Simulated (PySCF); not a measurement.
C3H12OSi2.
SMILES with atom numbers: `[CH3:1][CH:2]([CH3:3])[SiH2:4][O:5][SiH3:6]` (hydrogens: H7, H8, H9 on C1; H10 on C2; H11, H12, H13 on C3; H14, H15 on Si4; H16, H17, H18 on Si6)

Computed with core-valence-separated Tamm–Dancoff BHandHLYP/aug-pcX-1 (pcseg-1 on H, def2-SVPD on Si) in PySCF, non-relativistic, gas phase, PBE0-D3(BJ)/def2-SVP geometry. No empirical shift is added; at this level the pattern usually sits a few eV under experiment.

Q: Give energies, oscillator strengths and core holes at the C K edge.

A: 
```json
{"E (eV)": "285.39", "f": "0.0072", "core hole on": "C3", "main final orbital": "LUMO (42 %)"}
{"E (eV)": "285.43", "f": "0.0197", "core hole on": "C2", "main final orbital": "LUMO (48 %)"}
{"E (eV)": "285.44", "f": "0.0072", "core hole on": "C1", "main final orbital": "LUMO (62 %)"}
{"E (eV)": "286.01", "f": "0.0013", "core hole on": "C2", "main final orbital": "LUMO+1 (80 %)"}
{"E (eV)": "286.09", "f": "0.0262", "core hole on": "C1", "main final orbital": "LUMO+1 (37 %)"}
{"E (eV)": "286.19", "f": "0.0515", "core hole on": "C1/C3", "main final orbital": "spread (2 roots, f summed)"}
{"E (eV)": "286.23", "f": "0.0317", "core hole on": "C3", "main final orbital": "spread"}
{"E (eV)": "286.56", "f": "0.0081", "core hole on": "C3", "main final orbital": "LUMO+1 (31 %)"}
{"E (eV)": "286.56", "f": "0.0039", "core hole on": "C2", "main final orbital": "LUMO+2 (37 %)"}
{"E (eV)": "286.68", "f": "0.0244", "core hole on": "C2", "main final orbital": "spread"}
{"E (eV)": "286.70", "f": "0.0083", "core hole on": "C1", "main final orbital": "LUMO+2 (38 %)"}
{"E (eV)": "286.80", "f": "0.0043", "core hole on": "C2", "main final orbital": "spread"}
{"E (eV)": "286.87", "f": "0.0064", "core hole on": "C1", "main final orbital": "LUMO+1 (33 %)"}
{"E (eV)": "286.91", "f": "0.0020", "core hole on": "C3", "main final orbital": "LUMO+3 (35 %)"}
```

The first line with a tenth or more of the strongest one's intensity is at 285.39 eV (f = 0.007), with the hole on C3 (methyl carbon). The strongest listed is at 286.19 eV (f = 0.051, sum of 2; C1/C3).

Q: List the oxygen K-edge absorption lines.

A: 
| E (eV) | f | core hole on | main final orbital |
| --- | --- | --- | --- |
| 532.28 | 0.0011 | O5 | LUMO+1 (58 %) |
| 533.67 | 0.0229 | O5 | spread |
| 533.86 | 0.0059 | O5 | LUMO (32 %) |
| 534.08 | 0.0123 | O5 | spread |
| 534.17 | 0.0152 | O5 | LUMO+9 (52 %) |
| 534.34 | 0.0021 | O5 | LUMO+5 (36 %) |
| 534.55 | 0.0038 | O5 | spread |

The first line with a tenth or more of the strongest one's intensity is at 533.67 eV (f = 0.023), with the hole on O5 (siloxane oxygen). It is also the strongest listed.

Roots within 0.03 eV whose holes lie on the same, on equivalent or on shared atoms are summed into one line, and the highest roots are left out, as the search may have cut off their partners. Final orbitals are the ground state's empty Kohn–Sham orbitals.

Q: What length of transition dipole belongs to the line at 286.23 eV?

A: From f = (2/3) ΔE |μ|² in atomic units, with ΔE = 10.519 Eh and f = 0.0317: |μ| = 0.067 au = 0.17 D.

The list ends where the root search ended, not at a threshold.

Conformer computed: `[CH3:1][CH:2]([CH3:3])[SiH2:4][O:5][SiH3:6]`: C1–C2–Si4–O5 57°.

One conformer stands for the species.

Run time: the PySCF run behind this (18 atoms in its input) took 54 s of wall time on one thread of AMD EPYC, with a peak memory of 1 GiB. The host was shared with other jobs, which can slow a run.
